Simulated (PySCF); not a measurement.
**Np⁺ (neptunium, charge +1) across methods**

[Rn] 5f4 6d1 7s1, one real determinant. Computed with PySCF 2.14 in cc-pVDZ-X2C (9s8p6d4f1g, 100 functions), with scalar relativity by spin-free X2C-1e.

```tsv
method	E (hartree)	mean ε 5f α (eV)	mean ε 7s α (eV)	mean ε 6d α (eV)	Σ⟨r²⟩ (bohr²)	⟨S²⟩
LDA	-28755.09	-11.590	-10.128	-8.761	78.67	12.000
UHF	-28763.25360	-18.096	-11.502	-12.009	79.37	12.005
r2SCAN	-28771.04	-11.942	-9.915	-9.053	78.67	12.002
PBE	-28771.75	-11.567	-9.863	-8.762	78.75	12.001
```

(1) Estimate the same row for PBE0.

⟨L²⟩ = 39.92 against 72 for a pure L term, so this real determinant mixes terms. Spin-orbit coupling, absent here, splits the open shell strongly.

Results:

(1) E (hartree) = -28771.06; mean ε 5f α (eV) = -13.379; mean ε 7s α (eV) = -10.373; mean ε 6d α (eV) = -9.709; Σ⟨r²⟩ (bohr²) = 78.59; ⟨S²⟩ = 12.001.
